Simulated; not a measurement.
Species: Ac II. Configuration: [Rn] 7s2.

Calculated with a radial shooting solver on a logarithmic mesh with Libxc functionals: Dirac Kohn-Sham, BLYP, spin-unpolarised, spherical densities, finite nucleus; Fermi nuclear charge, rms radius 5.6697 fm.

Energy parts (hartree):
total: -25774.5135
kinetic: 31004.6452
electron-nucleus: -65991.3521
Hartree: 9663.5803
exchange-correlation: -451.3868

Orbitals (lengths in bohr, moments of r in powers of bohr; r(max) is where P^2 peaks; r(90%) holds 90 % of the orbital's charge):
| orbital | occ. | eigenvalue (hartree) | r(90%) | <r^2> | r(max) |
|---|---|---|---|---|---|
| 1s1/2 | 2 | -3923.828 | 0.0265 | 0.0002874 | 0.008617 |
| 2s1/2 | 2 | -723.8808 | 0.0938 | 0.004257 | 0.05105 |
| 2p1/2 | 2 | -697.8636 | 0.0815 | 0.002950 | 0.03671 |
| 2p3/2 | 4 | -578.4177 | 0.0945 | 0.004120 | 0.04526 |
| 3s1/2 | 2 | -180.6578 | 0.228 | 0.02752 | 0.1439 |
| 3p1/2 | 2 | -168.7095 | 0.220 | 0.02479 | 0.1334 |
| 3p3/2 | 4 | -141.4375 | 0.244 | 0.03097 | 0.1504 |
| 3d3/2 | 4 | -122.0587 | 0.219 | 0.02334 | 0.1160 |
| 3d5/2 | 6 | -116.4309 | 0.226 | 0.02500 | 0.1206 |
| 4s1/2 | 2 | -45.05145 | 0.484 | 0.1288 | 0.3210 |
| 4p1/2 | 2 | -39.70082 | 0.488 | 0.1290 | 0.3172 |
| 4p3/2 | 4 | -32.71405 | 0.538 | 0.1576 | 0.3507 |
| 4d3/2 | 4 | -24.06418 | 0.551 | 0.1587 | 0.3393 |
| 4d5/2 | 6 | -22.76879 | 0.566 | 0.1680 | 0.3491 |
| 4f5/2 | 6 | -11.43266 | 0.587 | 0.1666 | 0.2999 |
| 4f7/2 | 8 | -11.10643 | 0.595 | 0.1714 | 0.3042 |
| 5s1/2 | 2 | -9.85160 | 1.01 | 0.5716 | 0.6751 |
| 5p1/2 | 2 | -7.83337 | 1.07 | 0.6283 | 0.6976 |
| 5p3/2 | 4 | -6.26404 | 1.18 | 0.7700 | 0.7698 |
| 5d3/2 | 4 | -3.31361 | 1.38 | 1.016 | 0.8440 |
| 5d5/2 | 6 | -3.08662 | 1.43 | 1.081 | 0.8687 |
| 6s1/2 | 2 | -1.73178 | 2.27 | 2.856 | 1.464 |
| 6p1/2 | 2 | -1.16915 | 2.59 | 3.634 | 1.609 |
| 6p3/2 | 4 | -0.91792 | 2.93 | 4.630 | 1.802 |
| 7s1/2 | 2 | -0.33541 | 5.64 | 17.38 | 3.541 |
| 6d3/2 | 0 | -0.30593 | 4.63 | 10.79 | 2.494 |
| 6d5/2 | 0 | -0.28802 | 4.82 | 11.69 | 2.597 |
| 7p1/2 | 0 | -0.22318 | 6.87 | 25.53 | 4.247 |
| 7p3/2 | 0 | -0.19162 | 7.62 | 31.53 | 4.759 |

The highest occupied level is 7s1/2 at -9.127 eV. The density falls to 0.001 e/bohr^3 at r = 5.15 bohr. The electron density at the nucleus is 4.848e+06 e/bohr^3. For comparison, the ionisation energy in NIST's Atomic Spectra Database is 11.75 eV (semi-empirical). In exact Kohn-Sham theory the highest level is minus the ionisation energy, but local and semilocal functionals leave it too shallow, through self-interaction and a potential that decays too fast; potentials with the right tail come closer. Summed over all electrons, <r^2> = 87.95 bohr^2, which gives a Langevin (diamagnetic) susceptibility term of -69.7 x 10^-6 cm^3/mol.

Run time: the run behind this took 0.25 s of wall time on one thread of Arm Neoverse N1. The host was shared with other jobs, which can slow a run.
